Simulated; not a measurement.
Pu V, 90 electrons, occupied as [Rn] 5f4 (the NIST ground configuration).

Method: scalar-relativistic Kohn-Sham, Wu-Cohen GGA, spin-unpolarised, spherical densities, finite nucleus; Fermi nuclear charge, rms radius 5.8948 fm; computed with a radial shooting solver on a logarithmic mesh with Libxc functionals.

Energy parts (eV):
part                       energy
total                  -803951.30
kinetic                 952706.02
electron-nucleus      -2037962.71
Hartree                 294566.83
exchange-correlation    -13261.43

Orbitals (lengths in bohr, moments of r in powers of bohr; <r^-3> diverges for s and p1/2):
1s: occ. 2; eigenvalue (eV) -122209.2; <r^4> 1.748e-07
2s: occ. 2; eigenvalue (eV) -23076.75; <r^4> 0.00002368
2p: occ. 6; eigenvalue (eV) -19050.62; <r^-3> 52070; <r^4> 0.00002199
3s: occ. 2; eigenvalue (eV) -5899.797; <r^4> 0.0008337
3p: occ. 6; eigenvalue (eV) -4787.355; <r^-3> 12740; <r^4> 0.001009
3d: occ. 10; eigenvalue (eV) -3849.714; <r^-3> 1388; <r^4> 0.0007812
4s: occ. 2; eigenvalue (eV) -1553.961; <r^4> 0.01666
4p: occ. 6; eigenvalue (eV) -1190.618; <r^-3> 3388; <r^4> 0.02334
4d: occ. 10; eigenvalue (eV) -834.6372; <r^-3> 338.0; <r^4> 0.02913
4f: occ. 14; eigenvalue (eV) -461.3977; <r^-3> 76.26; <r^4> 0.03236
5s: occ. 2; eigenvalue (eV) -381.1963; <r^4> 0.2907
5p: occ. 6; eigenvalue (eV) -267.2788; <r^-3> 825.7; <r^4> 0.4797
5d: occ. 10; eigenvalue (eV) -149.7479; <r^-3> 68.08; <r^4> 0.9536
5f: occ. 4; eigenvalue (eV) -43.1474; <r^-3> 7.793; <r^4> 5.917
6s: occ. 2; eigenvalue (eV) -89.5956; <r^4> 6.319
6p: occ. 6; eigenvalue (eV) -60.9059; <r^-3> 147.2; <r^4> 13.55

The highest occupied level is 5f at -43.147 eV. For comparison, the ionisation energy in NIST's Atomic Spectra Database is 49 eV (theoretical). In exact Kohn-Sham theory the highest level is minus the ionisation energy, but local and semilocal functionals leave it too shallow, through self-interaction and a potential that decays too fast; potentials with the right tail come closer. Summed over all electrons, <r^2> = 46.88 bohr^2, which gives a Langevin (diamagnetic) susceptibility term of -37.1 x 10^-6 cm^3/mol. The electron density at the nucleus is 8.019e+06 e/bohr^3 (large components only).

Beside tabulated values, note that spin-unpolarised runs miss the spin-polarisation part of the exchange energy of open shells, and scalar-relativistic runs lack spin-orbit coupling.

The calculation behind this took 0.23 s of wall time on one thread (processor not recorded).
